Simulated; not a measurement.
Reactions of C3H8OSi, SMILES `C=C[SiH](C)O`.

Computed with an electronic-structure code on PBE0-D4/def2-TZVP structures; ΔE is electronic, products minus reactants. CCSD(T)/CBS is the MP2 limit (def2-TZVPP, def2-QZVPP) plus CCSD(T) − MP2 in def2-TZVPP, frozen cores. This one scheme is used for every species, atoms too. DFT in def2-TZVPP. B3LYP here is the variant with VWN-RPA as its local correlation; programs differ in this. Open shells (•) are unrestricted, without spin–orbit coupling. Spin–orbit coupling would lower the free atoms: a little for C, O, Si. Bonds to Ge are less sure, by a few kJ/mol each and by 10 to 20 or more in all where they break to atoms, as the def2 sets lack core-valence functions. Scalar relativity is left out up to krypton. Each species was taken in one conformer, which may not be the lowest.

```tsv
reaction	B3LYP-D4 (kJ/mol)	ωB97M-V (kJ/mol)
`C=C[SiH](C)O` + `N[SiH](O)F` → `C[Si@H](O)N[Si@@H](O)F` + ethylene	-80	-80
`C=C[SiH](C)O` + `N[C](F)(F)[GeH3]` → `C=C[Si](C)(O)F` + `N[CH](F)[GeH3]`	-219	-218
`C=C[SiH](C)O` → propene + `O[SiH]`	217	220
`C=C[SiH](C)O` + H₂O → `C[SiH](O)O` + ethylene	-112	-113
`C=C[SiH](C)O` + `O[SiH](Cl)CF` → `C=C[Si@H](O)[Si@@H](O)Cl` + `CCF`	24	35
`C=C[SiH](C)O` + HCl → `C[SiH](O)Cl` + ethylene	-110	-112
`C=C[SiH](C)O` → `C=C([SiH3])OC`	228	238
`C=C[SiH](C)O` + `N[Si@H](Cl)O[Si@@H](N)O` → `C[SiH](O)O` + `C=C[Si@@H](N)O[Si@H](N)Cl`	-6	-6
`C=C[SiH](C)O` + `CC[NH][AlH2]` → `CC[N](C)[AlH2]` + `C=C[SiH2]O`	81	84
`C=C[SiH](C)O` → 3 C• + 8 H• + O• + Si•	5097	5111
```

Question: Give the CCSD(T)/CBS values in the same order. (Best estimate.)

Answer: The calculation gave: -79, -226, 226, -109, 28, -110, 244, -5, 83, 5105 kJ/mol.

Largest T1 diagnostic: 0.016, for `O[SiH]`.

Wall-clock times of runs on species here (2 to 17 atoms): PBE0-D4/def2-TZVPP single point (22 runs), 0.2 to 25 s each on 2 to 4 threads, plus one NVIDIA H100 GPU for 5 of the runs; PBE0-D4/def2-TZVP vibrational analysis (13 runs), 0.8 s to 5.1 min each on 2 to 4 threads. They ran on various AMD EPYC, Arm Neoverse and Intel Xeon processors (where recorded). Some hosts and some GPUs were shared, so the times are rough. The program was a development build.
